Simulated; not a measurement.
Results of a calculation; reference values are marked as such.
Cm20+, configuration [Xe] 4f14 5d8 (the NIST ground configuration). Code: a radial shooting solver on a logarithmic mesh with Libxc functionals. Model: Dirac Kohn-Sham, exchange-only PBE, spin-unpolarised, spherical densities, finite nucleus; open shells fill j = l - 1/2 first; Fermi nuclear charge, rms radius 5.8153 fm.

Normalised radial functions P(r) = r R(r) (large component), r in bohr:

r           5p3/2    5d5/2    6p1/2
0.001384   0.0069   0.0001   0.0274
0.002114   0.0147   0.0002   0.0406
0.003205   0.0303   0.0006   0.0608
0.004858   0.0608   0.0018   0.0918
0.007423   0.1182   0.0058   0.1385
0.01125    0.2114   0.0172   0.1988
0.0172     0.3399   0.0493   0.2581
0.02607    0.4428   0.1259   0.2634
0.03951    0.3769   0.2781   0.1315
0.06038   -0.0253   0.4910  -0.1686
0.09153   -0.5473   0.5579  -0.3746
0.1387    -0.4021   0.1337  -0.0523
0.212      0.6108  -0.6522   0.5012
0.3214     0.6415  -0.5987   0.0613
0.4911    -0.9284   0.7033  -0.7387
0.7444    -1.3939   1.3732   0.1772
1.128     -0.4776   0.6588   1.1852
1.724     -0.0342   0.0785   0.4946
2.614     -0.0003   0.0014   0.0322

5p3/2: eigenvalue -624.79 eV, 3 radial nodes at r = 0.0592, 0.167, 0.389 bohr, <r> = 0.684 bohr, 90 % of the charge inside 0.963 bohr. 5d5/2: eigenvalue -503.38 eV, 2 radial nodes at r = 0.149, 0.400 bohr, <r> = 0.748 bohr, 90 % of the charge inside 1.07 bohr. 6p1/2 (empty): eigenvalue -363.15 eV, 4 radial nodes at r = 0.0485, 0.144, 0.330, 0.710 bohr, <r> = 1.14 bohr, 90 % of the charge inside 1.57 bohr.

Cost: the calculation behind this took 0.15 s (wall time) on one thread (processor not recorded).
